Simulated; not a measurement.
`[CH3][Y]([NH2])[F]` + CH₃OH → `C[O][Y]([CH3])[F]` + NH₃  (ligand exchange at a Y–N bond)

Isolated molecules relaxed with PBE0-D4/def2-TZVP; ΔE leaves out vibrations. CCSD(T)/CBS is the MP2 limit (def2-TZVPP, def2-QZVPP) plus CCSD(T) − MP2 in def2-TZVPP, frozen cores. This one scheme is used for every species. Functionals use def2-TZVPP. HSE06 is defined as in plane-wave codes. Elements past krypton have def2 core potentials. For Y outer-core shells are correlated without core-valence functions, which leaves a few kJ/mol of doubt a bond. One conformer a species, not always the lowest.

`[CH3][Y]([NH2])[F]`:

Cartesian coordinates in Å:
```
C -0.843 -1.095 -1.104
Y 0.007 0.883 -0.113
N 1.175 0.677 1.663
F -0.360 2.679 -0.926
H -1.937 -1.087 -1.208
H -0.457 -1.262 -2.120
H -0.596 -2.000 -0.532
H 1.615 1.404 2.215
H 1.396 -0.200 2.123
```

CH₃OH:

Cartesian coordinates in Å:
```
C -0.300 0.106 -0.160
O 0.556 -0.760 0.550
H -1.250 -0.416 -0.285
H 0.087 0.351 -1.157
H -0.493 1.040 0.382
H 1.401 -0.321 0.670
```

`C[O][Y]([CH3])[F]`:

```xyz
11

C    -0.267    1.814   -1.675
O     0.144    0.657   -1.029
Y     0.558   -1.130   -0.216
C     0.181   -1.226    2.118
F     0.246   -2.839   -1.218
H     0.576    2.308   -2.174
H    -0.699    2.531   -0.965
H    -1.025    1.600   -2.439
H     0.451   -2.190    2.569
H    -0.883   -1.073    2.349
H     0.718   -0.451    2.681
```

NH₃:

```xyz
4

N     0.013    0.096   -0.265
H    -0.338    0.800    0.373
H    -0.598   -0.708   -0.184
H     0.923   -0.188    0.076
```

```tsv
level	ΔE (kJ/mol)
revPBE-D4	-79.3
HSE06-D4	-78.9
PBE	-79.6
revPBE	-77.5
CAM-B3LYP	-83.6
MP2/def2-TZVPP	-83.5
SCS-MP2/def2-TZVPP	-82.4
SCS-MP2/def2-QZVPP	-82.9
```

What does CCSD(T)/CBS give? (An estimate is asked.)

Computed: -81.2 kJ/mol. The listed levels differ from it by 1.9, 2.3, 1.6, 3.7, -2.4, -2.3, -1.2, -1.7 kJ/mol.

Largest T1 diagnostic among the species: 0.014.

At CCSD(T), def2-SVP lies −13.6 kJ/mol from the extrapolated value and def2-TZVPP +0.1 kJ/mol. Leaving LDA and LC-ωPBE aside and taking each functional with its dispersion term where it has one, the values, not all of them listed here, spread over 6.4 kJ/mol, from B97M-V to HSE06-D4. LDA lies −3.7 kJ/mol from PBE without D4.

CCSD(T)/CBS has its own doubt, a few kJ/mol and more with outer-core shells, so smaller differences from it don't rank the levels.

Wall-clock times of runs on species here (4 to 11 atoms): revPBE-D4/def2-TZVPP single point (4 runs), 0.56 to 1.7 s each on 2 to 4 threads; PBE-D4/def2-TZVPP single point (4 runs), 1.1 to 2 s each on 2 to 4 threads; CCSD(T)/def2-SVP single point (4 runs), 0.51 to 5.5 s each on 2 to 4 threads; MP2/def2-QZVPP single point (2 runs), 12 s each on 4 threads; CCSD(T)/def2-TZVPP single point (4 runs), 1.6 s to 1.8 min each on 2 to 4 threads; PBE0-D4/def2-TZVP vibrational analysis (4 runs), 7.5 to 81 s each on 2 to 4 threads. They ran on AMD EPYC 7R13 or Arm Neoverse V1 (where recorded). Some hosts were shared, so the times are rough. The program was a development build.
